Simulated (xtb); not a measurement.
Sb2, triplet, from a rough starting geometry (a higher spin typed on purpose: for a closed-shell molecule this is an excited state). The run spreads the open-shell electrons over two degenerate pairs of orbitals, with occupations of 1.5, 1.5, 0.5 and 0.5.

Input for xtb:
```
$ xtb mol.xyz --gfn 2 --uhf 2 --opt vtight --json

# file mol.xyz
2

Sb     1.27662220    -0.01334854    -0.00011781
Sb    -1.24947287     0.00535113    -0.03134775
```

Problem. Estimate the total energy at the end of the optimisation that GFN2-xTB returns for this input.

Solution. -4.4100 Eh
